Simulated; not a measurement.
Results of a calculation; reference values are marked as such.
All-electron atom: neutral praseodymium in [Kr] 4d10 4f5 5p6 6s2 (not the ground configuration). Level of theory: scalar-relativistic Kohn-Sham, B86b exchange with PBE correlation, spin-polarised, spherical densities, point nucleus; open shells are filled with parallel spins first (spin-orbit coupling, left out, can overturn this in heavy ions) (a radial shooting solver on a logarithmic mesh with Libxc functionals).

Normalised radial functions P(r) = r R(r), r in bohr:

r           5p up
0.002498   0.0034
0.003973   0.0076
0.00637    0.0170
0.01013    0.0360
0.01611    0.0721
0.02562    0.1293
0.04075    0.1902
0.06481    0.1838
0.1031     0.0084
0.1639    -0.2572
0.2607    -0.1771
0.4147     0.3322
0.6595     0.2935
1.049     -0.5236
1.668     -0.8591
2.653     -0.4279
4.22      -0.0772
6.711     -0.0037
10.67     0.0000

5p up: eigenvalue -22.658 eV, 3 radial nodes at r = 0.105, 0.311, 0.794 bohr, <r> = 1.77 bohr, 90 % of the charge inside 2.59 bohr.

The calculation behind this took 0.41 s on one thread (processor not recorded).
